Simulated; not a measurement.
An input meant for ZnBr2 (charge 0, singlet).

```yaml
crystal:
  periodic: [true, true, true]
  atoms:
    - {symbol: Zn, position_ang: [-0.000583, 0.000185, -0.000055]}
    - {symbol: Br, position_ang: [-0.016803, 0.525473, 2.161562]}
    - {symbol: Br, position_ang: [0.017396, -0.525658, -2.161517]}
basis:
  gaussian: {orbitals: ANO-RCC-VTZP}
hamiltonian: {xc: {name: r2SCANh}, dispersion: d3bjatm}
scf: {omitted_lower_state_checks: [starts]}
output: {forces: true}
```

```sh
$ dft run in.yaml --threads 4 --pin off --events-out ev --progress --plain --max-ram 3916MiB
```

**Question.** Predict how the program answers.

**Answer.** The input was rejected before any iteration. The species is marked periodic without a cell.
```
Error: YAML parse error: error: line 2 column 3: crystal: missing field `lattice` (a structure is typed as `lattice` and `atoms`, a molecule's as `atoms` in Å alone, or read from a run's directory, `checkpoint`)
 --> <input>:2:3
1 | crystal:
2 |   periodic: [true, true, true]
3 |   atoms:
4 |     - {symbol: Zn, position_ang: [-0.000583, 0.000185, -0.000055]}
```

Timing: the run behind this (3 atoms in its input) lasted 0.05 s of wall time on 4 threads of Arm Neoverse V2. The host was shared, and the program was a development build.
